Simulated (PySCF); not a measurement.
Protons, H atoms and electrons added to or taken from OS(=O)(=O)O. All species are isolated molecules in the gas phase. One relaxed conformer stands for each flexible species; it need not be the lowest. Strings in code marks are SMILES.

The vertical ionisation energy (Delta-SCF) from two functionals at the same geometries (PBE0-D3(BJ)/def2-TZVP), both in PySCF: PBE-D3(BJ)/def2-TZVP and ωB97X-D3(BJ)/def2-TZVP. Delta-SCF ions had no search for a lower state. 

```
species                                                                              PBE-D3(BJ)/def2-TZVP (eV)  ωB97X-D3(BJ)/def2-TZVP (eV)
-----------------------------------------------------------------------------------  -------------------------  ---------------------------
neutral parent (`O=S(=O)(O)O` (O–S–O–H torsion -162°, O–S–O–H torsion -27°))                             11.54                        12.41
proton added at O1 (`[OH+]=S(=O)(O)O` (O–S–O–H torsion -40°, O–S–O–H torsion -40°))                      18.50                        19.25
proton added at O4 (`O=S(=O)(O)[OH2+]` (not the most basic site))                                        18.29                        19.01
```

Over these rows, drawn at random from the members with no instability flagged (it was tested for open shells, ions and some series alone), PBE minus ωB97X-D3(BJ): mean -0.78 eV, from -0.86 eV to -0.72 eV.
